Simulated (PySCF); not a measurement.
C$_{2}$H$_{6}$Cl$_{2}$Sn, quintet, at a GFN2-xTB geometry of the parent state (such geometries of metal compounds can be far from the true shape) (a higher spin typed on purpose: for a closed-shell molecule this is an excited state) (all electrons, no relativity).

The PySCF input:
```python
from pyscf import gto, scf, dft

mol = gto.M(
    atom='''
C     1.80274258   -1.51892946    0.13022470
Sn   -0.01552912   -0.26777656   -0.05001192
C    -1.95844921   -1.15908069   -0.62853208
Cl    0.45401961    1.44019862   -1.56676734
Cl   -0.32257777    0.82263295    1.98839743
H     1.64728004   -2.25891613    0.90564891
H     2.63055354   -0.87076108    0.39427872
H     1.99607754   -2.00130122   -0.82002828
H    -2.68555220   -0.35840678   -0.70224067
H    -2.26178223   -1.86871977    0.13139445
H    -1.85039202   -1.65314243   -1.58632442
''',
    basis='sto-3g',
    spin=4,
    verbose=5,
)

mf = dft.ROKS(mol)
mf.xc = 'm062x'
mf.kernel()
```

Problem. What is the computed total energy (M062X/STO-3G run with PySCF)?

Solution. -6954.3942 Eh

This value belongs to the state on which the SCF converged, which isn't shown to be the lowest.
